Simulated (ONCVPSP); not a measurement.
**Ra: ONCV pseudisation with PBEsol, scalar-relativistic reference atom.**

The input file (ONCVPSP 4.0.1):

```
# ATOM AND REFERENCE CONFIGURATION
# atsym  z   nc   nv     iexc    psfile
  Ra 88.00   13    3  -116133      upf
#
#   n    l    f
    1    0    2.00
    2    0    2.00
    2    1    6.00
    3    0    2.00
    3    1    6.00
    3    2   10.00
    4    0    2.00
    4    1    6.00
    4    2   10.00
    4    3   14.00
    5    0    2.00
    5    1    6.00
    5    2   10.00
    6    0    2.00
    6    1    6.00
    7    0    2.00
#
# PSEUDOPOTENTIAL AND OPTIMIZATION
# lmax
    3
#
#   l,   rc,      ep,       ncon, nbas, qcut
    0    2.90    0.00    4    8    3.60
    1    3.45    0.00    5    8    3.80
    2    3.10    0.06    5    8    2.80
    3    2.65    0.13    4    8    4.20
#
# LOCAL POTENTIAL
# lloc, lpopt,  rc(5),   dvloc0
    4    5    2.60    0.00
#
# VANDERBILT-KLEINMAN-BYLANDER PROJECTORs
# l, nproj, debl
    0    2    1.30
    1    2    0.90
    2    2    2.50
    3    2    0.40
#
# MODEL CORE CHARGE
# icmod, fcfact, rcfact
    1    0.50    0.00
#
# LOG DERIVATIVE ANALYSIS
# epsh1, epsh2, depsh
   -3.00    5.00    0.02
#
# OUTPUT GRID
# rlmax, drl
    6.00    0.01
#
# TEST CONFIGURATIONS
# ncnf
    4
# nvcnf
#   n    l    f
    3
    6    0    2.00
    6    1    6.00
    7    0    1.00
#
    3
    6    0    2.00
    6    1    6.00
    7    0    0.00
#
    3
    6    0    2.00
    6    1    6.00
    7    0    1.50
#
    4
    6    0    2.00
    6    1    6.00
    7    0    0.00
    7    1    2.00
#
```

Command:

```bash
oncvpsp.x < Ra.dat > Ra.out
```

Output (shortened: citation, most of the input echo, consistency checks and plot data are left out):

```
ONCVPSP  (Optimized Norm-Conservinng Vanderbilt PSeudopotential)
scalar-relativistic version 4.0.1

#   n    l    f        energy (Ha)
    1    0    2.00    -3.8296383E+03
    2    0    2.00    -7.0380693E+02
    2    1    6.00    -5.9279387E+02
    3    0    2.00    -1.7457528E+02
    3    1    6.00    -1.4340607E+02
    3    2   10.00    -1.1456710E+02
    4    0    2.00    -4.2815904E+01
    4    1    6.00    -3.2622048E+01
    4    2   10.00    -2.1759299E+01
    4    3   14.00    -1.0015596E+01
    5    0    2.00    -8.9094681E+00
    5    1    6.00    -5.8637761E+00
    5    2   10.00    -2.5423962E+00
    6    0    2.00    -1.2872864E+00
    6    1    6.00    -6.1018337E-01
    7    0    2.00    -1.2153654E-01

Reference configufation results
  iterations    23
  all-electron total energy (Ha)   -2.49680049D+04

Begin loop to  construct optimized pseudo wave functions
and semi-local pseudopoentials for all angular momenta

Calculating optimized projector #   1

 for l=   0

    Fraction of norm inside rc  0.975104
    Optimizing pswf for qcut=   3.61 a_B^-1,  ecut=   6.50 Ha
    Residual kinetic energy error=  2.73D-05 Ha

    Energy error per electron        Cutoff
         Ha          eV             Ha
         0.01000     0.27211        1.69
         0.00100     0.02721        4.30
         0.00010     0.00272        5.68
         0.00001     0.00027       13.52

Calculating optimized projector #   2

 for l=   0

    Fraction of norm inside rc  0.099724
    Optimizing pswf for qcut=   3.61 a_B^-1,  ecut=   6.50 Ha
    Residual kinetic energy error=  5.90D-05 Ha

    Energy error per electron        Cutoff
         Ha          eV             Ha
         0.01000     0.27211        1.50
         0.00100     0.02721        4.40
         0.00010     0.00272        6.13
         0.00001     0.00027       15.96

   Wellstate for l =  1  n =  8
     eigenvalue =   0.2898
     asymptotic potential =   0.7898
     half-point radius =  9.9671

Calculating optimized projector #   1

 for l=   1

    Fraction of norm inside rc  0.953737
    Optimizing pswf for qcut=   3.80 a_B^-1,  ecut=   7.23 Ha
    Residual kinetic energy error=  6.58D-06 Ha

    Energy error per electron        Cutoff
         Ha          eV             Ha
         0.01000     0.27211        2.60
         0.00100     0.02721        3.46
         0.00010     0.00272        4.23
         0.00001     0.00027        7.09

Calculating optimized projector #   2

 for l=   1

    Fraction of norm inside rc  0.128750
    Optimizing pswf for qcut=   3.80 a_B^-1,  ecut=   7.23 Ha
    Residual kinetic energy error=  1.69D-05 Ha

    Energy error per electron        Cutoff
         Ha          eV             Ha
         0.01000     0.27211        2.26
         0.00100     0.02721        3.27
         0.00010     0.00272        4.81
         0.00001     0.00027        7.96

WARNING wellstate: moderately localized bound state found for n= 6 l=  2
WARNING scattering state with energy  0.05000000
WARNING will be used for the first projector

   Wellstate for l =  2  n =  7
     eigenvalue =   0.0500
     asymptotic potential =   0.5500
     half-point radius = 26.4522

   Wellstate for l =  2  n =  9
     eigenvalue =   2.5500
     asymptotic potential =   3.0500
     half-point radius =  5.4229

Calculating optimized projector #   1

 for l=   2

    Fraction of norm inside rc  0.079456
    Optimizing pswf for qcut=   2.80 a_B^-1,  ecut=   3.91 Ha
    Residual kinetic energy error=  4.02D-05 Ha

    Energy error per electron        Cutoff
         Ha          eV             Ha
         0.01000     0.27211        1.53
         0.00100     0.02721        2.61
         0.00010     0.00272        3.65
         0.00001     0.00027        6.56

Calculating optimized projector #   2

 for l=   2

    Fraction of norm inside rc  0.207631
    Optimizing pswf for qcut=   2.80 a_B^-1,  ecut=   3.91 Ha
    Residual kinetic energy error=  8.71D-02 Ha

    Energy error per electron        Cutoff
         Ha          eV             Ha
         0.01000     0.27211        4.71
         0.00100     0.02721        6.90
         0.00010     0.00272       16.35
         0.00001     0.00027       25.61

   Wellstate for l =  3  n =  5
     eigenvalue =   0.1300
     asymptotic potential =   0.6300
     half-point radius =  7.1024

   Wellstate for l =  3  n =  6
     eigenvalue =   0.5300
     asymptotic potential =   1.0300
     half-point radius =  5.6293

Calculating optimized projector #   1

 for l=   3

    Fraction of norm inside rc  0.606325
    Optimizing pswf for qcut=   4.20 a_B^-1,  ecut=   8.84 Ha
    Residual kinetic energy error=  1.66D-02 Ha

    Energy error per electron        Cutoff
         Ha          eV             Ha
         0.01000     0.27211        9.95
         0.00100     0.02721       34.78
         0.00010     0.00272       40.96
         0.00001     0.00027       60.85

Calculating optimized projector #   2

 for l=   3

    Fraction of norm inside rc  0.224552
    Optimizing pswf for qcut=   4.20 a_B^-1,  ecut=   8.84 Ha
    Residual kinetic energy error=  2.62D-02 Ha

    Energy error per electron        Cutoff
         Ha          eV             Ha
         0.01000     0.27211        9.83
         0.00100     0.02721       17.45
         0.00010     0.00272       34.24
         0.00001     0.00027       47.06

Construct Vanderbilt / Kleinmman-Bylander projectors

B matrix Hermiticity error, ll=   0
   1   2    8.2078E-05

  Orthonormal projector coefficients  2.5260E+00  4.5042E-01

B matrix Hermiticity error, ll=   1
   1   2   -4.8869E-05

  Orthonormal projector coefficients  1.5756E+00  2.4309E-01

B matrix Hermiticity error, ll=   2
   1   2   -4.1821E-05

  Orthonormal projector coefficients  1.7264E+00  3.2933E-01

B matrix Hermiticity error, ll=   3
   1   2    3.8031E-05

  Orthonormal projector coefficients -4.3688E+00 -2.0781E+00

Model core correction analysis
  based on d2Exc/dn_idn_j

d2excae - all-electron derivatives

   -2.253842D-02   -1.801863D-02   -1.290963D-03
   -1.804426D-02   -1.984239D-02   -2.010529D-03
   -1.524203D-03   -2.921864D-03   -2.335828D-03

d2excps - pseudofunction derivatives with no core correction

   -3.780286D-02   -2.370830D-02   -2.730097D-03
   -2.373528D-02   -2.267521D-02   -2.498306D-03
   -2.964243D-03   -3.410755D-03   -2.465676D-03

rms 2nd derivative error    5.872975E-03

Polynomial model core charge

d2excps - pseudofunction derivatives with core correction

   -1.841456D-02   -1.604648D-02   -1.095265D-03
   -1.607190D-02   -1.895284D-02   -1.928888D-03
   -1.328454D-03   -2.840172D-03   -2.317535D-03

rms 2nd derivative error    1.688768E-03

Pseudoatom total energy  -24.822285

Diagnostic tests using Vanderbilt-Kleinman-Bylander pseudopotentials
  1 or more projectors used as specified by nproj input data

   l    rcore       rmatch      e in        delta e   norm test  slope test

   0   2.9164125   3.0049611  -1.2872864   0.0000006   1.0000879   1.0000805
   0   2.9164125   3.0049611  -0.1215365   0.0000005   1.0000194   1.0000161

   1   3.4688889   3.5742119  -0.6101834   0.0000001   1.0000633   1.0000622
   1   3.4688889   3.5742119   0.2898166   0.0000025   1.0000827   1.0000827

   2   3.1147754   3.2093468   0.0500000   0.0000005   1.0000342   1.0000342
   2   3.1147754   3.2093468   2.5500000   0.0000212   1.0001342   1.0001342

   3   2.6502159   2.7306822   0.1300000   0.0000006   1.0000965   1.0000965
   3   2.6502159   2.7306822   0.5300000   0.0000006   1.0001671   1.0001671

 Testing for bound ghosts
   n   l    E NL Schr. Eq   E Basis Diag.   E Cutoff

   1   0       -1.287286       -1.287286     31.19
   2   0       -0.121536       -0.113143     31.19

   2   1       -0.610183       -0.610183     25.33

   3   2       -0.048787       -0.044009     35.50

 Testing for highly-localized positive-energy ghosts
       l    <radius>/rc     E Basis Diag.   E Cutoff

Test configuration 0

   n   l     f        eae           eps        diff
   1   0  2.0000-3829.63832766
   2   0  2.0000 -703.80693173
   2   1  6.0000 -592.79386708
   3   0  2.0000 -174.57527647
   3   1  6.0000 -143.40607156
   3   2 10.0000 -114.56710273
   4   0  2.0000  -42.81590364
   4   1  6.0000  -32.62204833
   4   2 10.0000  -21.75929865
   4   3 14.0000  -10.01559593
   5   0  2.0000   -8.90946811
   5   1  6.0000   -5.86377610
   5   2 10.0000   -2.54239624
   6   0  2.0000   -1.28728637   -1.28728576    6.11D-07
   6   1  6.0000   -0.61018337   -0.61018325    1.19D-07
   7   0  2.0000   -0.12153654   -0.12153605    4.84D-07

    Total energies and differences
      AE_ref= -2.49680049D+04  AE_tst= -2.49680049D+04  dif=  0.00D+00
      PS_ref= -2.48222852D+01  PS_tst= -2.48222852D+01  dif=  5.68D-14
      PSP excitation error= -5.68D-14

Test configuration 1

   n   l     f        eae           eps        diff
   1   0  2.0000-3829.85007194
   2   0  2.0000 -704.01852902
   2   1  6.0000 -593.00545359
   3   0  2.0000 -174.78683869
   3   1  6.0000 -143.61762968
   3   2 10.0000 -114.77866416
   4   0  2.0000  -43.02738017
   4   1  6.0000  -32.83350581
   4   2 10.0000  -21.97074013
   4   3 14.0000  -10.22703008
   5   0  2.0000   -9.12058359
   5   1  6.0000   -6.07474927
   5   2 10.0000   -2.75305833
   6   0  2.0000   -1.49670814   -1.49735780   -6.50D-04
   6   1  6.0000   -0.81724467   -0.81724672   -2.06D-06
   7   0  1.0000   -0.28346222   -0.28352461   -6.24D-05

    Total energies and differences
      AE_ref= -2.49680049D+04  AE_tst= -2.49678038D+04  dif=  2.01D-01
      PS_ref= -2.48222852D+01  PS_tst= -2.46211532D+01  dif=  2.01D-01
      PSP excitation error= -5.53D-05

Test configuration 2

   n   l     f        eae           eps        diff
   1   0  2.0000-3830.09736643
   2   0  2.0000 -704.26553919
   2   1  6.0000 -593.25244253
   3   0  2.0000 -175.03377778
   3   1  6.0000 -143.86456071
   3   2 10.0000 -115.02560219
   4   0  2.0000  -43.27414921
   4   1  6.0000  -33.08023747
   4   2 10.0000  -22.21744063
   4   3 14.0000  -10.47371640
   5   0  2.0000   -9.36664845
   5   1  6.0000   -6.32053996
   5   2 10.0000   -2.99826134
   6   0  2.0000   -1.73924510   -1.74122870   -1.98D-03
   6   1  6.0000   -1.05471438   -1.05481324   -9.89D-05

    Total energies and differences
      AE_ref= -2.49680049D+04  AE_tst= -2.49674336D+04  dif=  5.71D-01
      PS_ref= -2.48222852D+01  PS_tst= -2.42506611D+01  dif=  5.72D-01
      PSP excitation error= -2.81D-04

Test configuration 3

   n   l     f        eae           eps        diff
   1   0  2.0000-3829.73922601
   2   0  2.0000 -703.90777366
   2   1  6.0000 -592.89470460
   3   0  2.0000 -174.67610591
   3   1  6.0000 -143.50689939
   3   2 10.0000 -114.66793179
   4   0  2.0000  -42.91670050
   4   1  6.0000  -32.72283783
   4   2 10.0000  -21.86008196
   4   3 14.0000  -10.11637645
   5   0  2.0000   -9.01012566
   5   1  6.0000   -5.96437824
   5   2 10.0000   -2.64287662
   6   0  2.0000   -1.38729370   -1.38754244   -2.49D-04
   6   1  6.0000   -0.70926930   -0.70926235    6.95D-06
   7   0  1.5000   -0.20042226   -0.20043926   -1.70D-05

    Total energies and differences
      AE_ref= -2.49680049D+04  AE_tst= -2.49679246D+04  dif=  8.03D-02
      PS_ref= -2.48222852D+01  PS_tst= -2.47420068D+01  dif=  8.03D-02
      PSP excitation error= -1.63D-05

Test configuration 4

   n   l     f        eae           eps        diff
   1   0  2.0000-3829.73846808
   2   0  2.0000 -703.90707843
   2   1  6.0000 -592.89395062
   3   0  2.0000 -174.67558005
   3   1  6.0000 -143.50636467
   3   2 10.0000 -114.66739884
   4   0  2.0000  -42.91619686
   4   1  6.0000  -32.72231869
   4   2 10.0000  -21.85955253
   4   3 14.0000  -10.11585069
   5   0  2.0000   -9.00942115
   5   1  6.0000   -5.96353217
   5   2 10.0000   -2.64177515
   6   0  2.0000   -1.38578896   -1.38703243   -1.24D-03
   6   1  6.0000   -0.70455917   -0.70442058    1.39D-04
   7   1  2.0000   -0.07637373   -0.07637633   -2.60D-06

    Total energies and differences
      AE_ref= -2.49680049D+04  AE_tst= -2.49678265D+04  dif=  1.78D-01
      PS_ref= -2.48222852D+01  PS_tst= -2.46437772D+01  dif=  1.79D-01
      PSP excitation error= -1.39D-04
```

The run took about 7 s on one core of a shared server CPU.
